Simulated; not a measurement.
Relaxation of [CaCl]+ (multiplicity 1). Method: PBE0/def2-TZVP, unrestricted as run.

Input:
```yaml
crystal:
  periodic: [false, false, false]
  atoms:
    - { symbol: Ca, position_ang: [-0.6654, -0.6785, -0.6541] }
    - { symbol: Cl, position_ang: [0.6654, 0.6785, 0.6541] }
basis:
  gaussian: { orbitals: def2-TZVP }
hamiltonian:
  xc: pbe0
total_charge: 1
magnetization:
  spin_polarized: true
  initial_magnetization: 0
relax:
  f_tol: 0.004
  max_steps: 150
  escape_saddle: false
```

Output:

```
[...]
integrals: 0.02 GiB planned
645 factors; integrals over basis functions are off by at most 3.8e-4 eV
mean field: 0.30 GiB planned
mean field evaluation 1: about -30940.6354 eV, gradient 3.7e1 eV
mean field evaluation 2: about -30873.5525 eV, gradient 1.2e2 eV
mean field evaluation 4: about -30947.7419 eV, gradient 5.0e0 eV
mean field evaluation 8: about -30947.8918 eV, gradient 4.0e-2 eV
mean field evaluation 16: about -30947.8918 eV, gradient 3.9e-5 eV
mean field -30947.89184997 eV, -1137.3140482521 hartree, gradient 3.9e-5 eV, S^2 0.000000; 0 other end points of the search recorded, 0 dependent functions left out
the calculation of the forces begins
reference -30947.89188076 eV, -1137.3140493833 hartree; 18, 18 occupied and 55, 55 virtual orbitals, 645 factors
relax step   1: F+E_penalty+E_count = -30947.89184997 eV  Δ(F+E_penalty+E_count) = +0.000e0 eV  max|allowed force component| = 8.068e-2 eV/Å  Δτ_max = 0.0000 Å  (28 SCF iters, accepted)
these checks for a lower state are left out or cut short: starts, cluster_reference, orbital_swaps, neighbouring_geometries, increment
integrals: 0.02 GiB planned
645 factors; integrals over basis functions are off by at most 3.8e-4 eV
mean field: 0.30 GiB planned
mean field -30947.89248465 eV, -1137.3140715759 hartree, gradient 1.8e-5 eV, S^2 0.000000; 0 other end points of the search recorded, 0 dependent functions left out
the calculation of the forces begins
reference -30947.89251552 eV, -1137.3140727102 hartree; 18, 18 occupied and 55, 55 virtual orbitals, 645 factors
relax step   2: F+E_penalty+E_count = -30947.89248465 eV  Δ(F+E_penalty+E_count) = -6.347e-4 eV  max|allowed force component| = 9.604e-3 eV/Å  Δτ_max = 0.0053 Å  (26 SCF iters, accepted)
these checks for a lower state are left out or cut short: starts, cluster_reference, orbital_swaps, neighbouring_geometries, increment
integrals: 0.02 GiB planned
645 factors; integrals over basis functions are off by at most 3.8e-4 eV
mean field: 0.30 GiB planned
mean field -30947.89249402 eV, -1137.3140719204 hartree, gradient 3.2e-5 eV, S^2 0.000000; 0 other end points of the search recorded, 0 dependent functions left out
the calculation of the forces begins
reference -30947.89252488 eV, -1137.3140730545 hartree; 18, 18 occupied and 55, 55 virtual orbitals, 645 factors
relax step   3: F+E_penalty+E_count = -30947.89249402 eV  Δ(F+E_penalty+E_count) = -9.377e-6 eV  max|allowed force component| = 3.865e-6 eV/Å  Δτ_max = 0.0006 Å  (21 SCF iters, accepted)
integrals: 0.02 GiB planned
645 factors; integrals over basis functions are off by at most 3.8e-4 eV
mean field: 0.30 GiB planned
mean field evaluation 32: about -30870.4430 eV, gradient 1.2e2 eV
mean field -30947.89249402 eV, -1137.3140719204 hartree, gradient 3.2e-5 eV, S^2 0.000000; 1 other end points of the search recorded, 0 dependent functions left out
the calculation of the forces begins
reference -30947.89252488 eV, -1137.3140730545 hartree; 18, 18 occupied and 55, 55 virtual orbitals, 645 factors
Total energy: -30947.89252488 eV, -1137.3140730545 hartree
Atom 0 at    -0.668124    -0.681278    -0.656778 Å, force    -0.000004    -0.000004    -0.000004 eV/Å
Atom 1 at     0.668124     0.681278     0.656778 Å, force     0.000004     0.000004     0.000004 eV/Å
Dipole moment:    -1.249580    -1.274181    -1.228359 e Å
```

Vibrations at the relaxed geometry, end of the output:

```
the calculation of the forces begins
reference -30947.89248049 eV, -1137.3140714231 hartree; 18, 18 occupied and 55, 55 virtual orbitals, 645 factors
these checks for a lower state are left out or cut short: stability, starts, cluster_reference, orbital_swaps, neighbouring_geometries, increment
integrals: 0.02 GiB planned
645 factors; integrals over basis functions are off by at most 3.8e-4 eV
mean field: 0.30 GiB planned
mean field evaluation 96: about -30947.8924 eV, gradient 2.6e-5 eV
mean field -30947.89244919 eV, -1137.3140702729 hartree, gradient 2.1e-6 eV, S^2 0.000000; 0 other end points of the search recorded, 0 dependent functions left out
the calculation of the forces begins
reference -30947.89248003 eV, -1137.3140714062 hartree; 18, 18 occupied and 55, 55 virtual orbitals, 645 factors
Total energy: -30947.89252489 eV, -1137.3140730546 hartree
Atom 0 at    -0.668124    -0.681278    -0.656778 Å, force    -0.000002    -0.000002    -0.000002 eV/Å
Atom 1 at     0.668124     0.681278     0.656778 Å, force     0.000002     0.000002     0.000002 eV/Å
Dipole moment:    -1.249578    -1.274179    -1.228358 e Å
Vibrations: 454.04 cm⁻¹, zero-point energy 0.028147 eV
```

Outcome: the intended bonds are there; minimum. No other multiplicity that converged ends lower. <S²> = 0.00. Bonds are judged by distance (1.2 times the sum of covalent radii, 1.32 for bridging hydrogen, 1.5 where pieces are held stiffly; atoms across a flat four-ring of two O, N, S or halogen bridges, and doubly bridged s-block atoms, are not joined).
